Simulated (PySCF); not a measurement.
ClZn, charge +1, singlet, geometry from GFN2-xTB (such geometries of metal compounds can be far from the true shape). Base run: PySCF with PBE/aug-cc-pVDZ.

PySCF was given this input:
```python
from pyscf import gto, scf, dft

mol = gto.Mole()
mol.atom = '''
    Zn   -0.000000   -0.000000   -0.732351
    Cl    0.000000    0.000000    1.292384
'''
mol.basis = 'aug-cc-pvdz'
mol.charge = 1
mol.spin = 0
mol.verbose = 4
mol.build()

mf = dft.RKS(mol)
mf.xc = 'pbe'
mf.kernel()
mf.analyze()
```

The base run was repeated with changes; each row names its change, and settings that it needs were set with it.

| change | ΔE vs base (eV) | <S^2> | SCF cycles | outcome |
|---|---|---|---|---|
| base | 0.00 | 0.000 | 10 | converged |
| charge = 0; multiplicity = 2; reference = restricted open-shell | -8.78 | 0.750 | 12 | converged |
| charge = 2; multiplicity = 2; reference = restricted open-shell | - | - | 50 | not converged |
| charge = 1; multiplicity = 5 | 11.97 | 6.003 | 12 | converged |
| charge = 2; multiplicity = 2 | 18.03 | 0.753 | 12 | converged |
| charge = 2; multiplicity = 4 | 23.01 | 3.753 | 12 | converged |
| charge = 1; multiplicity = 3; reference = restricted open-shell | - | - | 50 | not converged |
| charge = 3; multiplicity = 1 | - | - | 50 | not converged |
| charge = 1; multiplicity = 3 | 2.78 | 2.003 | 12 | converged |
| reference = unrestricted | 0.00 | 0.000 | 11 | converged |
| charge = 0; multiplicity = 2 | -8.79 | 0.752 | 10 | converged |

Open shells are given as the SCF converged; they aren't shown to be the lowest states, and a large step between rows can be another state.

All states are at the same geometry, so the differences are vertical. Another spin state of an ion may lie lower. Anions depend strongly on diffuse functions, and one that lies above the neutral species isn't bound at this level. A row whose <S^2> is well above S(S+1) is a mixture of spin states.
